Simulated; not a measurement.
A set of 12 reactions (group exchange), with CCSD(T)/CBS values in kJ/mol:

```tsv
reaction	ΔE
`F[SiH](F)Br` + `CCCC(C)O` → `CC[SiH](F)Br` + `CC(O)CF`	181.7
`O[SiH2]F` + `NC(S)N[SiH3]` → `O[SiH](F)N[SiH3]` + `NCS`	-124.1
`CCC(C)CC` + `COC(C)=O` → `CCCC(=O)OC` + `CCCC`	-1.4
`CNC[TeH]` + `NC(=O)S` → `O=C(S)[TeH]` + `CNCN`	45.0
`CBI` + `C=NC(C)(F)F` → `C=NBI` + `CC(C)(F)F`	-95.9
`Cl[CH](Cl)[InH2]` + `FC(F)F` → `FC(F)(F)C(Cl)Cl` + `[InH3]`	34.3
`C#C[Se]C` + `Cc1ccno1` → `Cc1cc(C)on1` + `C#C[SeH]`	-12.1
`C[O][Ge][SH]` + `CC(O)(F)F` → `C[O][Ge][F]` + `CC(O)(F)S`	-8.6
`O[CH](Cl)[GeH3]` + `CCF` → `C[CH2][GeH3]` + `OC(F)Cl`	-39.7
`[BH2][GeH2][Cl]` + `CCF` → `BC(C)F` + `[Cl][GeH3]`	0.9
`BC(C)=O` + `[SiH3]CS` → `B[SiH2]CS` + `CC=O`	28.2
`N[SiH2][S][GeH3]` + `[SiH3][SiH2][SiH2][SiH3]` → `[SiH3][SiH2][SiH2][SiH2][GeH3]` + `N[SiH2]S`	25.8
```

Gas-phase electronic energies from the program, PBE0-D4/def2-TZVP geometries. CBS: MP2 limit from def2 TZ/QZ plus the TZ coupled-cluster correction, frozen cores. This one scheme is used for every species. DFT in def2-TZVPP. B3LYP here is the variant with VWN-RPA as its local correlation; programs differ in this. def2 core potentials past Kr. For Br, Ge, I, In, Se, Te outer-core shells are correlated without core-valence functions, which leaves a few kJ/mol of doubt a bond. Scalar relativity is left out up to krypton. Each species was taken in one conformer, which may not be the lowest. Close contacts that the SMILES don't draw, and that count in the energies: O···B 1.75 Å in `BC(C)=O`.

(1) Give the mean, mean absolute and largest difference (level minus CCSD(T)/CBS, kJ/mol) for: r2SCAN-D4, PBE0-D4, B3LYP-D4, ωB97M-V, B2PLYP, PBE, PBE0, MP2/def2-TZVPP, CCSD(T)/def2-TZVPP, HF/def2-QZVPP, MP2/def2-QZVPP, SCS-MP2/def2-QZVPP, HF/CBS(def2), MP2/CBS(def2). (Estimate.)

The largest T1 diagnostic in the set is 0.017, for `BC(C)=O` (customary mark 0.02).

CCSD(T)/CBS is a level of theory with its own doubt, and the functionals carry their triple-zeta basis error, so these figures describe this set and don't rank the functionals.

Results:

(1) Computed: 
```
             level  mean  mean absolute  largest
         r2SCAN-D4  -1.8            5.8    -11.3
           PBE0-D4  -1.6            6.3    -15.8
          B3LYP-D4  -2.1            4.2    -13.3
           ωB97M-V  -1.8            5.1    -15.5
            B2PLYP  -0.9            3.1     -6.6
               PBE  -2.2            7.4    -22.7
              PBE0  -1.8            6.2    -16.7
    MP2/def2-TZVPP   1.9            3.4      9.4
CCSD(T)/def2-TZVPP  -0.1            2.3     -7.3
     HF/def2-QZVPP  -1.7           11.6    -28.8
    MP2/def2-QZVPP   2.0            4.0      9.0
SCS-MP2/def2-QZVPP   0.8            2.6      8.3
      HF/CBS(def2)  -1.7           11.5    -28.8
     MP2/CBS(def2)   2.0            4.2      8.8
```

Wall times of runs on species here (4 to 20 atoms): PBE0-D4/def2-TZVPP single point (47 runs), 0.65 to 11 s each on 2 to 4 threads, plus one NVIDIA H100 GPU for 5 of the runs; B97M-V/def2-TZVPP single point (41 runs), 2.5 to 20 s each on 2 to 4 threads, plus one NVIDIA H100 GPU for 3 of the runs; PBE0-D4/def2-TZVP relaxation (47 runs), 3.8 s to 3.9 min each on 2 to 4 threads, plus one NVIDIA H100 GPU for 6 of the runs; PBE0-D4/def2-TZVP vibrational analysis (39 runs), 11 s to 6.4 min each on 2 to 4 threads, plus one NVIDIA H100 GPU for one of the runs. They ran on various AMD EPYC, Arm Neoverse and Intel Xeon processors (where recorded). Some hosts and some GPUs were shared with other jobs. The program was a development build.
